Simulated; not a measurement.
The numbers below are computed, except where a source is named.
Hs II, 107 electrons, occupied as [Rn] 5f14 6d5 7s2.

Code: a radial shooting solver on a logarithmic mesh with Libxc functionals. Model: non-relativistic Kohn-Sham, r2SCAN, spin-polarised, spherical densities, point nucleus; open shells are filled with parallel spins first (spin-orbit coupling, left out, can overturn this in heavy ions); meta-GGA in the generalised Kohn-Sham scheme; relativity is left out, which matters for an element this heavy.

Energy parts (hartree):
part                       energy
total                 -37559.3813
kinetic                37553.0370
electron-nucleus      -89033.9859
Hartree                14488.3996
exchange-correlation    -566.8320

Orbitals (lengths in bohr, moments of r in powers of bohr; r(90%) holds 90 % of the orbital's charge):
orbital  occ.  eigenvalue (hartree)  r(90%)
1s up       1             -5155.197  0.0248
1s down     1             -5155.198  0.0248
2s up       1             -925.5182  0.0890
2s down     1             -925.5070  0.0890
2p up       3             -899.9426  0.0789
2p down     3             -899.9346  0.0789
3s up       1             -246.8347   0.208
3s down     1             -246.8326   0.208
3p up       3             -233.9041   0.201
3p down     3             -233.9020   0.201
3d up       5             -209.7590   0.179
3d down     5             -209.7534   0.179
4s up       1             -68.49056   0.420
4s down     1             -68.48803   0.420
4p up       3             -62.16148   0.421
4p down     3             -62.15779   0.421
4d up       5             -50.29191   0.418
4d down     5             -50.28561   0.418
4f up       7             -33.64566   0.401
4f down     7             -33.63912   0.401
5s up       1             -16.44838   0.823
5s down     1             -16.43607   0.823
5p up       3             -13.72218   0.852
5p down     3             -13.71039   0.852
5d up       5              -8.80234   0.925
5d down     5              -8.79011   0.924
5f up       7              -2.65282    1.16
5f down     7              -2.63034    1.15
6s up       1              -2.83506    1.80
6s down     1              -2.72359    1.78
6p up       3              -1.99447    2.00
6p down     3              -1.86363    1.97
6d up       5              -0.71744    2.73
6d down     0              -0.56586    2.89
7s up       1              -0.44705    4.51
7s down     1              -0.40118    4.92

The highest occupied level is 7s down at -10.917 eV. The configuration is held as typed, so some empty levels lie below it. Spin moment in Bohr magnetons: 5. Summed over all electrons, <r^2> = 80.44 bohr^2, which gives a Langevin (diamagnetic) susceptibility term of -63.7 x 10^-6 cm^3/mol. The density falls to 0.001 e/bohr^3 at r = 4.69 bohr. Virial ratio -V/T = 2.00017. The spin density at the nucleus is 1.287 e/bohr^3 (1s 0.037, 2s -0.355, 3s -0.434, 4s 0.285, 5s 1.459, 6s -7.719, 7s 8.014). The electron density at the nucleus is 9.14e+05 e/bohr^3.

The run behind this needed 0.38 s of wall time on one thread (processor not recorded).
